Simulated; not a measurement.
Total energies of cis-RuBr2(CO)4 (RuC4Br2O4) from the program at r2SCAN-D4/def2-TZVP, gas phase (1 Eh = 27.2114 eV = 2625.5 kJ/mol). The reference geometry is relaxed at PBE-D4/def2-SVP.

```xyz
11

Ru   -0.020   -0.097   -0.081
Br   -0.438   -2.618    0.224
C     0.283    1.755   -0.396
O     0.466    2.876   -0.596
Br   -0.169   -0.300   -2.642
C     0.075   -0.037    1.819
O     0.131   -0.010    2.971
C     1.852   -0.633   -0.338
O     2.922   -0.997   -0.532
C    -1.979    0.022   -0.167
O    -3.121    0.037   -0.262
```

```
                 state                    geometry  energy (Eh)
      charge 0 singlet                   reference  -5696.74614
      charge 1 doublet                   reference  -5696.40486
     charge -1 doublet                   reference  -5696.79958
      charge 0 triplet  relaxed at PBE-D4/def2-SVP  -5696.65224
free Ru atom (quintet)                           –    -94.83724
free Br atom (doublet)                           –  -2574.09258
 free C atom (triplet)                           –    -37.83292
 free O atom (triplet)                           –    -75.05861
```

In the def2 sets Ru takes a core potential; there is no spin–orbit coupling.

Task: Work out the vertical ionisation energy to the doublet.

Result: E(charge 1 doublet) − E(charge 0 singlet) = -5696.40486 − (-5696.74614) = 0.34128 Eh = 9.29 eV. For comparison, −ε of the highest occupied level is 6.73 eV at this level, 2.56 eV less.

Task: Work out the vertical electron affinity, to the doublet.

Result: E(charge 0 singlet) − E(charge -1 doublet) = -5696.74614 − (-5696.79958) = 0.05344 Eh = 1.45 eV. The basis lacks diffuse functions, which makes affinities too small.

Task: Give the fundamental gap IE − EA, the Mulliken electronegativity (IE + EA)/2 and the hardness (IE − EA)/2.

Result: From the values in Eh: IE − EA = 0.34128 − 0.05344 = 0.28784 Eh = 7.83 eV; (IE + EA)/2 = 5.37 eV; (IE − EA)/2 = 3.92 eV. The HOMO–LUMO gap of the same run is 3.08 eV, 4.75 eV smaller than the fundamental gap.

Task: Which of the charge 0 states is lowest, and how far above it are the others?

Result: The singlet. triplet: -5696.65224 − (-5696.74614) = 0.09390 Eh = 246.5 kJ/mol. A quintet, which d6 allows, wasn't run and may lie lower.

Task: What is the binding energy per atom against free atoms?

Result: Atoms: 1 × (-94.83724) + 2 × (-2574.09258) + 4 × (-37.83292) + 4 × (-75.05861) = -5694.58852 Eh. Binding: -5694.58852 − (-5696.74614) = 2.15762 Eh = 58.71 eV, or 5.34 eV for each of 11 atoms (no zero-point energy, no counterpoise term).

At r2SCAN-D4/def2-TZVP the gap within one spin of the charge 1 doublet nearly closes, so an electron or hole may be smeared out by delocalisation error. At r2SCAN-D4/def2-TZVP the highest occupied level of the charge -1 doublet lies above zero (up to 0.75 eV). By energy differences its removal costs 1.45 eV (vertical, to the charge 0 singlet, at r2SCAN-D4/def2-TZVP); self-interaction error and the lack of diffuse functions both raise the level.

Timing: 4 timed runs behind this (r2SCAN-D4/def2-TZVP single point; inputs of 11 atoms) took 3.3 to 16 s of wall time each, on one NVIDIA H100 GPU, with 2 threads of AMD EPYC 7R13. Launch command: `dft run in.yaml --threads 2 --pin off --events-out ev --progress --plain --max-ram 22528MiB --backend cuda --devices 0, --max-vram 18GiB`. The hosts and some GPUs were shared with other jobs. The program was a development build.
